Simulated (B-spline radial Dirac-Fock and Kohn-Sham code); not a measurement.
Core and valence levels of Lr¹⁶⁺

System: Lr¹⁶⁺, [Xe] 4f14 5d10 5f7 6s2; nuclear rms radius 5.9465 fm (A = 266).

Model: multi-electron Dirac-Fock with separately optimised hole states, Breit and Lamb-shift corrections added in first order. Program: an atomic code on a B-spline grid. Correlation energy is missing from these numbers. Energies are counted from the vacuum level.

All terms are in eV, carry their sign (relaxation lowers the binding energy) and add up to the binding energy; ⟨r⟩ is the mean radius of the orbital in the initial state.

```
subshell  −ε (Koopmans)  relaxation    Gaunt  retardation  self-energy  vacuum polarisation  binding energy  ⟨r⟩ (bohr)
      1s       154517.5     -110.08  -796.11        77.56      -550.56               164.81        153303.1       0.011
      2s        30664.7      -62.99  -103.73         8.51       -97.98                28.96         30437.5       0.047
   2p1/2        29685.7      -69.87  -172.72        14.53       -15.03                 5.21         29447.8       0.037
   2p3/2        22849.7      -60.96  -101.70        25.94        -9.11                -0.80         22703.1       0.049
      3s         8349.8      -33.66   -21.86         1.93       -22.98                 6.91          8280.1       0.123
   3p1/2         7898.4      -35.63   -35.63         2.36        -4.16                 1.39          7826.7       0.115
   3p3/2         6263.8      -30.79   -20.45         5.49        -2.55                -0.26          6215.3       0.136
   3d3/2         5571.6      -34.95   -15.72         1.63         1.29                -0.29          5523.6       0.117
   3d5/2         5267.3      -33.46   -11.19         1.78         0.56                -0.27          5224.7       0.123
      4s         2549.7      -13.84    -5.53         0.51        -6.38                 1.93          2526.4       0.265
   4p1/2         2337.0      -14.17    -9.01         0.57        -1.04                 0.37          2313.7       0.262
   4p3/2         1881.7      -11.76    -4.69         1.41        -0.61                -0.09          1866.0       0.300
   4d3/2         1550.0      -12.28    -2.98         0.27         0.41                -0.10          1535.4       0.293
   4d5/2         1470.2      -11.62    -1.85         0.32         0.22                -0.09          1457.2       0.304
   4f5/2         1033.3      -12.96    -0.36        -0.09         0.40                -0.08          1020.2       0.286
   4f7/2         1011.0      -12.60     0.16        -0.07         0.31                -0.07           998.8       0.291
      5s          856.9       -3.89    -1.49         0.14        -1.76                 0.54           850.4       0.535
   5p1/2          764.1       -3.75    -2.31         0.14        -0.24                 0.09           758.0       0.549
   5p3/2          640.9       -2.77    -1.14         0.38        -0.13                -0.03           637.2       0.622
   5d3/2          501.4       -2.44    -0.58         0.06         0.13                -0.03           498.5       0.662
   5d5/2          482.3       -2.19    -0.33         0.07         0.08                -0.03           479.9       0.685
      5f          320.8       -1.49     0.08        -0.02         0.08                -0.02           319.5       0.798
      6s          353.3       -0.58    -0.44         0.04        -0.54                 0.16           352.0       1.028
```

For the deepest level, K (1s), the Breit terms make up -0.469 % of the binding energy, QED -0.252 % and orbital relaxation -0.072 %.

Going to the tabulated ground configuration of the next ion removes an electron from O6,7 (5f), computed at 319.5 eV. NIST lists 344 ± 17 eV as the ionisation energy of this species (theoretical), +24.52 eV from the computed value. Where a p, d or f shell is open in either ion the computed value averages over both j values and all terms, while the table refers to the lowest levels; that difference holds spin-orbit splitting (largest in heavy or highly charged ions), term energies where several electrons share open shells, and correlation, and it can reach 10 % or more.
